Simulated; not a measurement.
The mean radii <r> (bohr) of the occupied orbitals of an atom or ion are listed with their occupations. Method: Dirac Kohn-Sham, BP86, spin-unpolarised, spherical densities, finite nucleus; Fermi nuclear charge, rms radius of each element as measured or else 0.836 A^(1/3) + 0.57 fm; computed with a radial shooting solver on a logarithmic mesh with Libxc functionals.

orbital  occ.      <r>
1s1/2       2  0.01143
2s1/2       2  0.04704
2p1/2       2  0.03732
2p3/2       4  0.04918
3s1/2       2   0.1234
3p1/2       2   0.1149
3p3/2       4   0.1361
3d3/2       4   0.1165
3d5/2       6   0.1225
4s1/2       2   0.2656
4p1/2       2   0.2620
4p3/2       4   0.3018
4d3/2       4   0.2947
4d5/2       6   0.3059
4f5/2       6   0.2873
4f7/2       8   0.2926
5s1/2       2   0.5360
5p1/2       2   0.5499
5p3/2       4   0.6329
5d3/2       4   0.6868
5d5/2       6   0.7147
6s1/2       2    1.176
6p1/2       2    1.301
6p3/2       4    1.584
5f5/2       6   0.9754
5f7/2       8    1.010
7s1/2       2    3.173

Name the element and its charge. Open shells, if any, are shared by 2j + 1.

Answer. Z = 103, lawrencium, charge +1: Lr+ in [Rn] 5f14 7s2. The 1s radius gives Z: for a bare nucleus <r> = (2 gamma + 1)/(2Z) with gamma = sqrt(1 - (Z/c)^2), 0.01126 bohr for Z = 103, and screening makes it slightly larger (0.01143 here). The occupations add up to 102, and the charge is Z minus that.

The run behind this needed 0.3 s (wall time) on one thread of Arm Neoverse N1. The host was shared, so the time is rough.
